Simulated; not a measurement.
Valence configurations of Sg2+ (all share [Rn]). All-electron calculation, scalar-relativistic Kohn-Sham, r2SCAN, spin-polarised, spherical densities, finite nucleus; open shells are filled with parallel spins first (spin-orbit coupling, left out, can overturn this in heavy ions); meta-GGA in the generalised Kohn-Sham scheme; Fermi nuclear charge, rms radius 5.97 fm (estimated from 0.836 A^(1/3) + 0.57 fm). Program: a radial shooting solver on a logarithmic mesh with Libxc functionals. Energies are relative to 5f14 6d3 7s1; eigenvalues in eV for spin up.

| valence | E (eV) | moment (Bohr magnetons) | e(5f) | e(6d) | e(7p) | e(7s) |
|---|---|---|---|---|---|---|
| 5f14 6d3 7s1 | 0.000 | 4 | -48.538 | -21.428 | - | -23.123 |
| 5f14 6d3.5 7s0.5 | 0.831 | 4 | -47.505 | -20.797 | - | -22.442 |
| 5f14 6d2 7s2 | 1.267 | 2 | -50.718 | -22.205 | - | -23.316 |
| 5f14 6d2 7s1 7p1 | 8.308 | 4 | -52.550 | -23.937 | -15.343 | -25.144 |
| 5f14 6d3 7p1 | 9.454 | 4 | -50.477 | -22.724 | -14.599 | - |
| 5f14 6d1 7s2 7p1 | 10.071 | 2 | -54.786 | -24.629 | -15.622 | -25.328 |
| 5f13 6d3 7s2 | 31.264 | 4 | -57.181 | -24.157 | - | -24.307 |
| 5f13 6d3 7s1 7p1 | 38.256 | 6 | -58.983 | -25.882 | -15.682 | -26.117 |
| 5f12 6d3 7s1 7p2 | 83.796 | 8 | -69.571 | -30.328 | -17.595 | -28.904 |
| 5f11.5 6d3 7s1 7p2.5 | 109.41 | 9 | -74.921 | -32.559 | -18.478 | -30.249 |

NIST lists [Rn] 5f14 6d3 7s1 as the ground configuration; this level of theory agrees among the configurations tried. The energies are those of spherical high-spin densities, not of single terms.

Time and hardware: 10 timed runs behind this needed 0.4 to 0.45 s of wall time each (median 0.42 s), on one thread (processor not recorded).
